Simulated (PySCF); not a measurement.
Cu(OH)(PH3) (CuH4OP), SMILES [OH][Cu]<-[PH3], multiplicity 1. Heavy atoms are numbered as in [Cu:1]([OH:2])<-[PH3:4]. Hydrogens are named by the atom that carries them.

Geometry: PBE0-D3(BJ)/def2-SVP. The spin state was assumed, not searched. The structure was generated by enumeration; whether it is a known compound was not checked. The values are those of a single conformer.

Method: ωB97X/def2-TZVPD (PySCF).

Atomic charges (e), one atom of each kind:

| atom | IAO | meta-Löwdin |
|---|---|---|
| Cu1 | [?] | 0.58 |
| O2 (OH) | -1.06 | -1.01 |
| H on O2 | [?] | 0.30 |
| P4 (PH3) | 0.16 | 0.06 |
| H on P4 | [?] | 0.02 |

Complete the blanks. (Estimate from the structure and the level; the computed values follow.)


- Cu1, IAO: 0.58
- H on O2, IAO: 0.33
- H on P4, IAO: 0.00
